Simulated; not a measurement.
Correlation energies from several functionals, in hartree. Species: Gd54+ [Ne]; Ba [Xe] 6s2. Calculated with a radial shooting solver on a logarithmic mesh with Libxc functionals: non-relativistic Kohn-Sham, exchange-only B88, spin-polarised, spherical densities, point nucleus. Every spin shell is full or empty, so the densities are truly spherical. Functionals are evaluated on that one density, not self-consistently.

functional     Gd54+       Ba
PW92         -1.3808  -5.3541
VWN5         -1.3846  -5.3766
PZ           -1.3871  -5.3552
Wigner      -0.55916  -2.9684
PBE         -0.44768  -3.0064
PBEsol      -0.53845  -3.4002
PW91        -0.56267  -3.2466
AM05         -1.2521  -4.9931
OP (B88)    -0.51932  -2.7442
SCAN        -0.43983  -3.0149
r2SCAN      -0.44464  -3.0341
Tao-Mo      -0.41305  -2.9078

Of two timed runs behind this, the shorter took 0.2 s of wall time and the longer 0.52 s, on one thread (processor not recorded).
